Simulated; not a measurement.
Species: Zr6O4(OH)4(CF3CO2)12, charge 0, multiplicity 1, gas phase. Level: PBE-D3(BJ)/def2-SVP. The multiplicity was assumed; other spin states weren't computed. def2 core potentials replace the inner electrons of Zr. 1 Ha = 27.2114 eV.

```
state (all at the geometry of the parent)  total energy (Ha)
-----------------------------------------  -----------------
parent, N electrons                              -7191.47650
N − 1 electrons                                  -7191.13606
N + 1 electrons                                  -7191.57444
```

The Kohn–Sham HOMO–LUMO gap of the parent is 3.84 eV, and the atom farthest from the centroid lies 6.7 Å from it.

Problem. Work out the vertical ionisation energy, the vertical electron affinity and the fundamental gap. Read what the fundamental gap exceeds the Kohn–Sham gap by as a charging energy e²/C, and give C and the radius of a conducting sphere of that capacitance.

Solution. IE = E(N − 1) − E(N) = 0.34044 Ha = 9.26 eV. EA = E(N) − E(N + 1) = 0.09794 Ha = 2.67 eV. Both are measured against an electron at rest far away. Fundamental gap IE − EA = 6.59 eV. The basis has no diffuse functions, which puts the anion too high, so the affinity is smaller than PBE would give in a larger basis. PBE itself tends to spread the hole and the added electron too widely, which makes the gap too small. Charging energy U = 6.59 − 3.84 = 2.75 eV. C = e²/U = 0.1602 aF·eV / 2.75 eV = 0.058 aF. A sphere has C = 4πε₀R, so R = 14.40 eV·Å / U = 5.2 Å, against 6.7 Å to the farthest nucleus. The reading is a model: it holds as far as a semilocal functional adds the electron as a classical charge, and a dielectric around the species lowers U.
